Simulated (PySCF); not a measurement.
Ligands exchanged one at a time, Sn OCH3-SH. Isolated molecules, 0 K electronic values unless said otherwise. One relaxed conformer stands for each flexible species; it need not be the lowest. Strings in code marks are SMILES.

The HOMO from two functionals at the same geometries (PBE0-D3(BJ)/def2-SVP), both in PySCF: PBE-D3(BJ)/def2-TZVP and PBE0-D3(BJ)/def2-TZVP. 

```
species                                                  PBE-D3(BJ)/def2-TZVP (eV)  PBE0-D3(BJ)/def2-TZVP (eV)
-------------------------------------------------------  -------------------------  --------------------------
0 of 4 OCH3 replaced by SH                                                   -6.34                       -7.95
1 of 4 OCH3 replaced by SH (`C[O][Sn]([SH])([O]C)[O]C`)                      -6.32                       -7.86
2 of 4 OCH3 replaced by SH (`C[O][Sn]([SH])([SH])[O]C`)                      -6.34                       -7.80
3 of 4 OCH3 replaced by SH (`[SH][Sn]([SH])([O]C)[SH]`)                      -6.38                       -7.71
4 of 4 OCH3 replaced by SH                                                   -6.47                       -7.71
```

Over these rows, drawn at random from the members with no instability flagged (it was tested for open shells, ions and some series alone), PBE minus PBE0-D3(BJ): mean +1.44 eV, from +1.24 eV to +1.61 eV.
